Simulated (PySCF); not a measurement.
Pu⁷⁵⁺ (plutonium, charge +75): UHF calculation

Configuration: [Ar] 3d1, 2D determinant. Computed with PySCF 2.14 in an even-tempered Gaussian basis (17 s from 25 bohr⁻², ratio 2.5; 13 p from 33 bohr⁻², ratio 2.5; 7 d from 33 bohr⁻², ratio 2.5; 4 f from 110 bohr⁻², ratio 2.7; 3 g from 170 bohr⁻², ratio 2.7), with the spin-free X2C one-electron Hamiltonian (Gaussian nucleus).

| Property | Result |
| --- | --- |
| Total energy | -22760.482814 hartree |
| One-electron energy | -24716.0653 hartree |
| Hartree (Coulomb) energy | 2218.0545 hartree |
| Exchange energy | -262.4719 hartree |
| ⟨S²⟩ | 0.7501 |
| ⟨L²⟩ | 6.000 |
| Sum of ⟨r⟩ | 1.653 bohr |
| Sum of ⟨r²⟩ | 0.2178 bohr² |
| Traceless quadrupole moment −½Σ⟨3z² − r²⟩ along its main axis | 0.00488 e·bohr² |

```
shell  electrons  mean orbital energy (eV)  spread (eV)  rms radius, mean of both spins (bohr)
 1s α          1                 -129025.2            0                                 0.0148
 1s β          1                 -129024.9            0                                 0.0148
 2s α          1                  -29565.4            0                                 0.0594
 2s β          1                  -29553.4            0                                 0.0594
 2p α          3                  -25667.6        3.090                                 0.0561
 2p β          3                  -25654.5       12.866                                 0.0561
 3s α          1                  -11539.4            0                                  0.145
 3s β          1                  -11524.2            0                                  0.145
 3p α          3                  -10402.3        6.292                                  0.148
 3p β          3                  -10384.4       15.419                                  0.148
 3d α          1                   -9571.2            0                                  0.133
```

Spin-orbit coupling, absent here, splits the open shell strongly.

Densities and radii are taken from the X2C orbitals without a picture-change correction, which distorts them close to the nucleus.

Spin-orbit constants ζ (cm⁻¹) from the X2C one-electron operator on these orbitals: bare nucleus, nucleus screened by l(l+1)(2l+1)/3 electrons, and screened by the Breit-Pauli mean field of the electrons.

```csv
shell,bare,screened nucleus,mean field
2p,20420000,19990000,19880000
3p,5425000,5309000,5287000
3d,842900,753200,749800
```

To first order the Landé constant is A = 749800 cm⁻¹, so the lowest level has J = 3/2 and lies 139 eV below the centre of the term. First order in ζ underestimates the shift of the j = l − 1/2 level at high Z.
